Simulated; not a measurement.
The input:
Input:
```yaml
crystal:
  periodic: [false, false, false]
  atoms:
    - {symbol: Br, position_ang: [0.00000000, 0.00000000, 0.00000000]}
basis:
  gaussian:
    orbitals: def2-TZVP
hamiltonian:
  xc: r2scan
total_charge: 1
magnetization: {spin_polarized: true, initial_magnetization: 2}
```

What is the computed total energy (R2SCAN/def2-TZVP)?

-2573.655313 Ha

Give the number of basis functions at the level R2SCAN/def2-TZVP.

48

Give the <S^2> at the level R2SCAN/def2-TZVP.

2.004
